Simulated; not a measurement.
Species: Ga19+. Configuration: [Ne] 3s2 (the NIST ground configuration).

All-electron calculation, scalar-relativistic Kohn-Sham, r2SCAN, spin-polarised, spherical densities, finite nucleus; meta-GGA in the generalised Kohn-Sham scheme; Fermi nuclear charge, rms radius 3.9973 fm. Program: a radial shooting solver on a logarithmic mesh with Libxc functionals.

Energy parts (hartree):
total: -1742.36980
kinetic: 1775.90651
electron-nucleus: -3805.20785
Hartree: 339.62222
exchange-correlation: -52.69068

Orbitals (lengths in bohr, moments of r in powers of bohr):
orbital  occ.  eigenvalue (hartree)      <r>
1s          2             -405.4802  0.04859
2s          2             -73.99358   0.2142
2p          6             -68.09318   0.1873
3s          2             -27.46794   0.5411

The highest occupied level is 3s at -747.44 eV. For comparison, the ionisation energy in NIST's Atomic Spectra Database is 766 eV (semi-empirical). In exact Kohn-Sham theory the highest level is minus the ionisation energy, but local and semilocal functionals leave it too shallow, through self-interaction and a potential that decays too fast; potentials with the right tail come closer. The electron density at the nucleus is 2.88e+04 e/bohr^3 (large components only). Summed over all electrons, <r^2> = 1.035 bohr^2, which gives a Langevin (diamagnetic) susceptibility term of -0.82 x 10^-6 cm^3/mol.

Run time: the calculation behind this took 0.11 s of wall time on one thread (processor not recorded).
